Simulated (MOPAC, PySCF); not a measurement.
[Ta(F)(CH3)4], neutral singlet in the gas phase. 

Z-matrix (Å, degrees):
```
Ta
F 1 1.9002
C 1 2.1841 2 113.35
H 3 1.1097 1 114.35 2 -179.70
H 3 1.1122 4 108.01 1 121.98
H 3 1.1123 4 107.97 5 116.06
C 1 2.1841 2 113.34 3 -180.00
H 7 1.1097 1 114.35 2 -179.70
H 7 1.1122 8 108.01 1 121.97
H 7 1.1123 8 107.97 9 116.06
C 1 2.1841 2 113.36 7 -90.03
H 11 1.1099 1 114.34 2 -179.74
H 11 1.1123 12 108.01 1 122.13
H 11 1.1125 12 107.97 13 116.06
C 1 2.1841 2 113.36 7 89.97
H 15 1.1099 1 114.34 2 -179.73
H 15 1.1123 16 108.01 1 122.13
H 15 1.1125 16 107.97 17 116.06
```
Charge 0, multiplicity 1.

All levels are single points at this geometry (PBE-D3(BJ)/def2-SVP); Pople sets use spherical d functions. Orbital energies aren't observables, and empty levels follow the basis.

| level | HOMO (eV) | LUMO (eV) | gap (eV) | dipole (D) | vertical IE, Delta-SCF (eV) |
|---|---|---|---|---|---|
| TPSSh-D3(BJ)/def2-TZVP in PySCF | -6.79 | -2.46 | 4.33 | 0.35 | – |
| B3LYP/LANL2DZ in PySCF | -7.28 | -2.29 | 4.99 | 1.04 | – |
| BP86/6-31G* (LANL2DZ on Ta) in PySCF | -6.15 | -3.00 | 3.15 | 0.60 | – |
| M06-2X/6-31G* (LANL2DZ on Ta) in PySCF | -8.61 | -1.07 | 7.54 | 0.69 | – |
| SVWN5/6-31G* (LANL2DZ on Ta) in PySCF | -6.11 | -3.06 | 3.06 | 0.77 | – |
| PM6 in MOPAC | -7.72 | 1.12 | 8.84 | 2.83 | – |
